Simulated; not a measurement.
Ideal-gas functions of CH$_{2}$ClF$_{2}$NSi, SMILES `F/C=N/[SiH](F)Cl` at 800 K and 1 bar, from a frequency run at PBE0-D4/def2-TZVP.

Molar mass 129.57 g/mol, point group C1 (symmetry number 1), electronic degeneracy 1, moments of inertia 121.418, 415.046, 495.446 u Å². Harmonic wavenumbers (cm⁻¹, unscaled): 72, 102, 148, 231, 304, 374, 506, 585, 819, 832, 876, 941, 1015, 1164, 1380, 1822, 2316, 3120.

Use S(trans) = R[1.5 ln M + 2.5 ln T − 1.1517]; rotational temperatures θ = 24.2544 K / I; S(rot) = R[ln(√π/σ · √(T³/θAθBθC)) + 1.5]; for each mode x = 1.438777 ν̃/T, S = R[x/(eˣ − 1) − ln(1 − e⁻ˣ)] and H = RT x/(eˣ − 1); 1 cm⁻¹ = 0.0119627 kJ/mol; R = 8.31446 J/(mol·K).

Q: By hand: the entropy, in J/(mol·K).

A: Translation 190.0. Rotation: θ = 0.1998, 0.0584, 0.049 K, giving 131.6. Vibration, mode by mode: 25.32, 22.43, 19.34, 15.68, 13.44, 11.77, 9.38, 8.27, 5.81, 5.70, 5.34, 4.87, 4.38, 3.54, 2.61, 1.39, 0.68, 0.20, in all 160.1. Electronic 0.0. Sum 481.7 J/(mol·K).

Q: By hand: H − E and G − E in kJ/mol, counted from the electronic energy.

A: Zero-point energy ½ × 16607 × 0.0119627 = 99.3; thermal vibration 59.2; translation, rotation and pV give 4 RT = 26.6. H − E = 185.1 kJ/mol, and G − E = 185.1 − 800 × 481.7/1000 = -200.3 kJ/mol.

Vibration gives 33 % of the entropy, 67.1 J/(mol·K) of it from the modes under 150 cm⁻¹: soft modes count most, and the harmonic formula is weakest for them. The sum counts one conformer and one mirror image; others add a mixing term.

Wall-clock times of runs on this molecule (8 atoms): PBE0-D4/def2-TZVP relaxation, 51 s; PBE0-D4/def2-TZVP vibrational analysis, 2.3 min. They ran on 4 threads of Arm Neoverse V2. The hosts were shared, so the times are rough. The program was a development build.
